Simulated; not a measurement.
Consider the atomization: `NB1OCO1` → B• + C• + 4 H• + N• + 2 O•.

Calculated with an electronic-structure code (gas phase, PBE0-D4/def2-TZVP geometries, no zero-point term in ΔE). CBS: MP2 limit from def2 TZ/QZ plus the TZ coupled-cluster correction, frozen cores. This one scheme is used for every species, atoms too. DFT in def2-TZVPP. No spin–orbit coupling; open shells (•) take unrestricted orbitals. Spin–orbit coupling would lower the free atoms: a little for B, C, O. One conformer a species, not always the lowest.

`NB1OCO1`:

```xyz
9

N     1.528    0.704    0.564
B     0.330    0.152    0.122
O    -0.308   -1.043    0.455
C    -1.288   -0.593   -0.475
O    -0.612    0.619   -0.794
H     1.869    1.587    0.231
H     2.114    0.248    1.238
H    -1.375   -1.259   -1.339
H    -2.257   -0.414   -0.001
```

(1) What is ΔE at CCSD(T)/CBS? (An estimate is asked.)

(2) What do these levels give: ωB97X-V, r2SCAN, PBE0, CCSD/def2-TZVPP, MP2/def2-QZVPP, MP2/CBS(def2)? (Estimate.)

(3) What do rigid-rotor, harmonic-oscillator terms from PBE0-D4/def2-TZVP frequencies (298.15 K, 1 bar) make of the CCSD(T)/CBS value? (An estimate is asked.)

Largest T1 diagnostic among the species: 0.014.

## Answers

(1) The calculation gave: +3841.5 kJ/mol.

(2) The program gave: ωB97X-V 3863.4, r2SCAN 3861.7, PBE0 3858.4, CCSD/def2-TZVPP 3661.7, MP2/def2-QZVPP 3916.5, MP2/CBS(def2) 3961.4 kJ/mol.

(3) The calculation gave: ΔZPE = -178.0 kJ/mol, ΔH = +3703.9 kJ/mol, ΔS = 960 J/(mol·K), ΔG = +3417.8 kJ/mol. Open shells count their whole term as degenerate.

From PBE to PBE0 (25 % exact exchange), in def2-TZVPP and without D4, ΔE moves by −108.2 kJ/mol: exact exchange takes away binding that semilocal exchange gives to molecules. The D4 term adds +21.9 kJ/mol with B3LYP and +11.3 kJ/mol with PBE0; it sums over pairs of atoms, weighted by their polarisabilities, and B3LYP, whose exchange is more repulsive, gets the larger term.

B3LYP here is the variant with VWN-RPA as its local correlation; programs differ in this.

For atomizations the MP2-based limit and the directly extrapolated one differ by several kJ/mol either way, and by 10 to 25 for some Ge, Se and Sn compounds, so smaller differences from it don't rank the levels.

Wall-clock times of runs on species here (9 atoms): PBE0-D4/def2-TZVPP single point, 2.6 s; wB97X-V/def2-TZVPP single point, 7.5 s; PBE0-D4/def2-TZVP relaxation, 18 s; MP2/def2-QZVPP single point, 18 s; CCSD(T)/def2-TZVPP single point, 95 s; PBE0-D4/def2-TZVP vibrational analysis, 1.8 min. They ran on 2 threads of Arm Neoverse V2. The hosts were shared with other jobs. The program was a development build.
